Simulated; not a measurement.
`O[SiH2]OCF` and `FCO[SiH2][SeH]` differ in one atom or group.

PBE0-D4/def2-TZVP geometries, multiplicity 1. Each molecule was computed in one conformer, which needn't be the lowest.

Scalar relativity is left out up to krypton.

```
                                      property  `O[SiH2]OCF`
             LUMO energy (PBE/def2-TZVPP) / eV         -0.57
             HOMO energy (PBE/def2-TZVPP) / eV         -7.26
size of the dipole moment (PBE/def2-TZVPP) / D          2.37
       HOMO–LUMO gap (ωB97M-V/def2-TZVPP) / eV         13.12
          HOMO–LUMO gap (PBE0/def2-TZVPP) / eV          9.20
            LUMO energy (PBE0/def2-TZVPP) / eV          0.31
```

Q: Give the same properties after the change, and the shifts. (Estimate.)

A: the program gave:
```tsv
property	`FCO[SiH2][SeH]`	shift
LUMO energy (PBE/def2-TZVPP) / eV	-0.98	-0.41
HOMO energy (PBE/def2-TZVPP) / eV	-6.28	0.98
size of the dipole moment (PBE/def2-TZVPP) / D	1.46	-0.91
HOMO–LUMO gap (ωB97M-V/def2-TZVPP) / eV	11.32	-1.80
HOMO–LUMO gap (PBE0/def2-TZVPP) / eV	7.34	-1.86
LUMO energy (PBE0/def2-TZVPP) / eV	-0.09	-0.40
```

With PBE0 the HOMO rises by 1.45 eV and the LUMO falls by 0.40 eV, so the gap narrows by about 1.85 eV. PBE moves the HOMO by 0.98 eV and ωB97M-V by 1.65 eV. Dipoles are sizes alone; their direction can turn.

Spin–orbit coupling is left out; it splits and shifts lone-pair levels of the heavy atoms by tenths of an eV.

Positive LUMOs are unbound, so they and the gaps depend on the basis.

Wall-clock times of runs on species here (10 atoms): PBE0-D4/def2-TZVPP single point (2 runs), 2.8 to 3.9 s each; wB97M-V/def2-TZVPP single point (2 runs), 9.5 to 15 s each; PBE0-D4/def2-TZVP relaxation (2 runs), 40 s to 2.8 min each. They ran on 4 threads of Arm Neoverse N1 or Intel Xeon at 2.6 GHz. The hosts were shared, and the program was a development build.
